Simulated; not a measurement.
**Nudged elastic band run: AsH₅N₂**

Input:

```yaml
crystal:
  periodic: [false, false, false]
  atoms:
    - { symbol: "N", position_ang: [-0.636737, 0.679023, -1.157007] }
    - { symbol: As, position_ang: [0.473645, 0.675893, 0.322689] }
    - { symbol: "N", position_ang: [0.848472, -1.130774, 0.456072] }
    - { symbol: H, position_ang: [-1.636103, 0.608779, -0.98094] }
    - { symbol: H, position_ang: [-0.454668, 1.471071, -1.769052] }
    - { symbol: H, position_ang: [-0.655155, 0.680034, 1.364748] }
    - { symbol: H, position_ang: [0.240876, -1.682545, 1.056958] }
    - { symbol: H, position_ang: [1.81967, -1.30149, 0.706532] }
magnetization:
  spin_polarized: true
basis:
  gaussian: { orbitals: def2-SVP }
hamiltonian:
  xc: r2scan
  dispersion: d4
neb:
  order_check: false
  images: 7
  f_tol: 0.03
  max_iterations: 21
  final_atoms:
    - { symbol: "N", position_ang: [-0.36691732, 0.89640307, -1.01040592] }
    - { symbol: As, position_ang: [0.44442193, -0.00799216, 0.39771224] }
    - { symbol: "N", position_ang: [0.28196246, -1.67832189, 0.69893813] }
    - { symbol: H, position_ang: [-0.34955219, 0.3073722, -1.84735357] }
    - { symbol: H, position_ang: [-1.352462, 1.06224395, -0.79268121] }
    - { symbol: H, position_ang: [0.12501199, 1.06268838, 1.44705459] }
    - { symbol: H, position_ang: [-0.66808942, -1.87123783, 1.04178565] }
    - { symbol: H, position_ang: [1.88562456, 0.22883528, 0.06495007] }
  initial_path:
    images:
      - { positions_ang: [[-0.636737, 0.679023, -1.157007], [0.473645, 0.675893, 0.322689], [0.848472, -1.130774, 0.456072], [-1.636103, 0.608779, -0.98094], [-0.454668, 1.471071, -1.769052], [-0.655155, 0.680034, 1.364748], [0.240876, -1.682545, 1.056958], [1.81967, -1.30149, 0.706532]] }
      - { positions_ang: [[-0.61071643, 0.6541959, -1.14853769], [0.51879689, 0.61709972, 0.30813981], [0.76773248, -1.19332004, 0.44486098], [-1.59904036, 0.53624332, -0.96313415], [-0.47544746, 1.47506472, -1.71922132], [-0.5671176, 0.71558703, 1.3766963], [0.08547173, -1.69484727, 0.96729679], [1.88032074, -1.11003239, 0.73389929]] }
      - { positions_ang: [[-0.58469585, 0.6293688, -1.14006838], [0.56394879, 0.55830645, 0.29359062], [0.68699295, -1.25586609, 0.43364996], [-1.56197772, 0.46370765, -0.94532831], [-0.49622691, 1.47905844, -1.66939064], [-0.47908019, 0.75114006, 1.3886446], [-0.06993253, -1.70714954, 0.87763558], [1.94097147, -0.91857478, 0.76126657]] }
      - { positions_ang: [[-0.55867528, 0.6045417, -1.13159907], [0.60910068, 0.49951317, 0.27904142], [0.60625343, -1.31841213, 0.42243894], [-1.52491508, 0.39117197, -0.92752246], [-0.51700637, 1.48305217, -1.61955996], [-0.39104279, 0.78669309, 1.4005929], [-0.2253368, -1.7194518, 0.78797437], [2.00162221, -0.72711717, 0.78863386]] }
      - { positions_ang: [[-0.53265471, 0.5797146, -1.12312976], [0.65425257, 0.4407199, 0.26449223], [0.5255139, -1.38095817, 0.41122792], [-1.48785244, 0.3186363, -0.90971662], [-0.53778583, 1.48704589, -1.56972928], [-0.30300539, 0.82224613, 1.4125412], [-0.38074107, -1.73175407, 0.69831316], [2.06227295, -0.53565957, 0.81600114]] }
      - { positions_ang: [[-0.49122036, 0.65888672, -1.0949488], [0.60179491, 0.32854189, 0.29779723], [0.46462604, -1.4552991, 0.48315547], [-1.20327738, 0.31582027, -1.14412586], [-0.74145487, 1.3808454, -1.37546726], [-0.19600104, 0.88235669, 1.42116955], [-0.45257816, -1.76662501, 0.78418128], [2.01811085, -0.34453585, 0.62823838]] }
      - { positions_ang: [[-0.44978602, 0.73805883, -1.06676784], [0.54933725, 0.21636387, 0.33110224], [0.40373818, -1.52964003, 0.55508303], [-0.91870231, 0.31300425, -1.37853509], [-0.94512391, 1.27464492, -1.18120524], [-0.0889967, 0.94246725, 1.4297979], [-0.52441525, -1.80149595, 0.87004941], [1.97394875, -0.15341214, 0.44047561]] }
      - { positions_ang: [[-0.40835167, 0.81723095, -1.03858688], [0.49687959, 0.10418586, 0.36440724], [0.34285032, -1.60398096, 0.62701058], [-0.63412725, 0.31018822, -1.61294433], [-1.14879295, 1.16844443, -0.98694323], [0.01800765, 1.00257782, 1.43842625], [-0.59625233, -1.83636689, 0.95591753], [1.92978666, 0.03771157, 0.25271284]] }
      - { positions_ang: [[-0.36691732, 0.89640307, -1.01040592], [0.44442193, -0.00799216, 0.39771224], [0.28196246, -1.67832189, 0.69893813], [-0.34955219, 0.3073722, -1.84735357], [-1.352462, 1.06224395, -0.79268121], [0.12501199, 1.06268838, 1.44705459], [-0.66808942, -1.87123783, 1.04178565], [1.88562456, 0.22883528, 0.06495007]] }
```

Launched with:

```bash
$ dft run input.yaml --threads 2 --pin off --max-ram 3072MiB --backend cpu --events-out ev --progress --plain --runs-dir out
```

Output, in part (warnings, iteration lines):

```
NEB end point (image 0): max|allowed force component| = 9.505e-3 eV/Å (the criterion of neb.relax_end_points is 1.000e-2)
NEB end point (image 8): max|allowed force component| = 9.248e-3 eV/Å (the criterion of neb.relax_end_points is 1.000e-2)
NEB iter   1: max|band force component| = 4.553e1 eV/Å  barrier→ = 12.1226 eV  barrier← = 10.2993 eV  Δτ_max = 0.2000 Å  (417 SCF iters)
NEB iter   2: max|band force component| = 4.479e0 eV/Å  barrier→ = 4.0090 eV  barrier← = 2.1857 eV  Δτ_max = 0.2000 Å  (296 SCF iters)
NEB iter   3: max|band force component| = 2.680e0 eV/Å  barrier→ = 3.8583 eV  barrier← = 2.0350 eV  Δτ_max = 0.2000 Å  (257 SCF iters)
NEB iter   4: max|band force component| = 1.543e0 eV/Å  barrier→ = 3.4039 eV  barrier← = 1.5806 eV  Δτ_max = 0.1710 Å  (229 SCF iters)
NEB iter   5: max|band force component| = 5.692e-1 eV/Å  barrier→ = 3.4371 eV  barrier← = 1.6138 eV  Δτ_max = 0.1326 Å  (226 SCF iters)
NEB iter   6: max|band force component| = 6.314e-1 eV/Å  barrier→ = 3.5675 eV  barrier← = 1.7441 eV  Δτ_max = 0.0656 Å  (229 SCF iters)
NEB iter   7: max|band force component| = 9.249e-1 eV/Å  barrier→ = 3.6435 eV  barrier← = 1.8202 eV  CI = image 4  Δτ_max = 0.0667 Å  (231 SCF iters)
NEB iter   8: max|band force component| = 6.272e-1 eV/Å  barrier→ = 3.7043 eV  barrier← = 1.8810 eV  CI = image 4  Δτ_max = 0.1329 Å  (224 SCF iters)
NEB iter   9: max|band force component| = 5.981e-1 eV/Å  barrier→ = 3.7101 eV  barrier← = 1.8867 eV  CI = image 4  Δτ_max = 0.0666 Å  (230 SCF iters)
NEB iter  10: max|band force component| = 3.848e-1 eV/Å  barrier→ = 3.6982 eV  barrier← = 1.8749 eV  CI = image 4  Δτ_max = 0.1330 Å  (227 SCF iters)
NEB iter  11: max|band force component| = 4.745e-1 eV/Å  barrier→ = 3.6766 eV  barrier← = 1.8532 eV  CI = image 4  Δτ_max = 0.0666 Å  (225 SCF iters)
NEB iter  12: max|band force component| = 2.598e-1 eV/Å  barrier→ = 3.6619 eV  barrier← = 1.8386 eV  CI = image 4  Δτ_max = 0.1327 Å  (228 SCF iters)
NEB iter  13: max|band force component| = 3.161e-1 eV/Å  barrier→ = 3.6318 eV  barrier← = 1.8084 eV  CI = image 4  Δτ_max = 0.0666 Å  (224 SCF iters)
NEB iter  14: max|band force component| = 2.506e-1 eV/Å  barrier→ = 3.6172 eV  barrier← = 1.7938 eV  CI = image 4  Δτ_max = 0.1331 Å  (225 SCF iters)
NEB iter  15: max|band force component| = 2.877e-1 eV/Å  barrier→ = 3.5917 eV  barrier← = 1.7684 eV  CI = image 4  Δτ_max = 0.1324 Å  (228 SCF iters)
NEB iter  16: max|band force component| = 3.919e-1 eV/Å  barrier→ = 3.5742 eV  barrier← = 1.7509 eV  CI = image 4  Δτ_max = 0.0665 Å  (228 SCF iters)
NEB iter  17: max|band force component| = 3.825e-1 eV/Å  barrier→ = 3.5660 eV  barrier← = 1.7426 eV  CI = image 4  Δτ_max = 0.0666 Å  (231 SCF iters)
NEB iter  18: max|band force component| = 2.855e-1 eV/Å  barrier→ = 3.5581 eV  barrier← = 1.7348 eV  CI = image 4  Δτ_max = 0.1274 Å  (230 SCF iters)
NEB iter  19: max|band force component| = 1.239e-1 eV/Å  barrier→ = 3.5536 eV  barrier← = 1.7302 eV  CI = image 4  Δτ_max = 0.1275 Å  (230 SCF iters)
NEB iter  20: max|band force component| = 1.127e-1 eV/Å  barrier→ = 3.5526 eV  barrier← = 1.7292 eV  CI = image 4  Δτ_max = 0.0264 Å  (231 SCF iters)
NEB iter  21: max|band force component| = 4.872e-2 eV/Å  barrier→ = 3.5520 eV  barrier← = 1.7286 eV  CI = image 4  Δτ_max = 0.0141 Å  (236 SCF iters)
Error: NEB band did not converge after 21 iterations: max|band force component| = 4.87e-2 eV/Å (threshold 3.0e-2); raise `neb.max_iterations` in a new run, which can start from the last band evaluated (`neb.initial_path`, with `crystal.atoms` and `neb.final_atoms` set to its first and last images), …
```

The run ended unconverged. The band didn't meet its force threshold, so its energies are provisional: the largest band force was still 0.05 eV/Å, and over the last iterations the top stayed at 3.55 eV.

Final band (atoms are numbered from 1 in the order of the input):

```
image  path coordinate (Å)  energy (kJ/mol)  N3–H8 (Å)  As2–H8 (Å)
    0                 0.00              0.0       1.02        2.42
    1                 1.09              1.3       1.02        2.43
    2                 2.17             11.3       1.02        2.43
    3                 3.26              8.8       1.02        2.23
    4                 4.35            342.7       1.70        1.58
    5                 4.68            300.6       1.97        1.52
    6                 5.02            230.0       2.22        1.50
    7                 5.36            185.9       2.44        1.50
    8                 5.69            175.9       2.57        1.50
```

Run time: 22 min on 2 threads of AMD EPYC (Zen 3) (shared host), peak memory 0.26 GiB.
